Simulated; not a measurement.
The geometry has D3d symmetry (within 0.05 Å) and had no frequency check at the DFT level, so a distortion to lower symmetry isn't ruled out.

Cartesian coordinates (Å):
```xyz
34

Ge    -2.1242     0.6986     0.6986
Ge    -0.6988    -0.6988     2.1242
Ge    -0.6988     2.1242    -0.6988
Ge     0.6988    -2.1242     0.6988
Ge     0.6988     0.6988    -2.1242
Ge     2.1242    -0.6986    -0.6986
Ge    -3.5437    -0.7137    -0.7137
Ge    -2.1246    -2.1251    -2.1251
Ge    -0.7136    -3.5438    -0.7131
Ge    -0.7136    -0.7131    -3.5438
Ge     0.7136     0.7131     3.5438
Ge     0.7136     3.5438     0.7131
Ge     2.1246     2.1251     2.1251
Ge     3.5437     0.7137     0.7137
H     -3.0126     1.6064     1.6064
H     -1.6067    -1.6065     3.0125
H     -1.6067     3.0124    -1.6065
H      1.6067    -3.0124     1.6065
H      1.6067     1.6065    -3.0125
H      3.0126    -1.6064    -1.6064
H     -4.4592     0.1770    -1.6051
H     -4.4592    -1.6051     0.1769
H     -3.0255    -3.0260    -3.0260
H      0.1768    -4.4601    -1.6040
H     -1.6055    -4.4586     0.1779
H      0.1768    -1.6040    -4.4602
H     -1.6055     0.1779    -4.4586
H     -0.1768     1.6040     4.4602
H      1.6055    -0.1779     4.4586
H     -0.1768     4.4601     1.6040
H      1.6055     4.4586    -0.1779
H      3.0255     3.0260     3.0260
H      4.4592    -0.1770     1.6051
H      4.4592     1.6051    -0.1769
```
Charge 0, multiplicity 1.

Question: What LUMO, HOMO, HOMO–LUMO gap, vertical ionisation energy (Delta-SCF), dipole moment and total energy does PBE0-D3(BJ)/def2-SVP // PBE-D3(BJ)/def2-SVP give?

Answer: 
- LUMO = -0.81 eV
- HOMO = -7.04 eV
- HOMO–LUMO gap = 6.23 eV
- vertical ionisation energy (Delta-SCF) = 8.15 eV
- dipole moment = 0.00 D
- total energy = -29083.1527 Ha
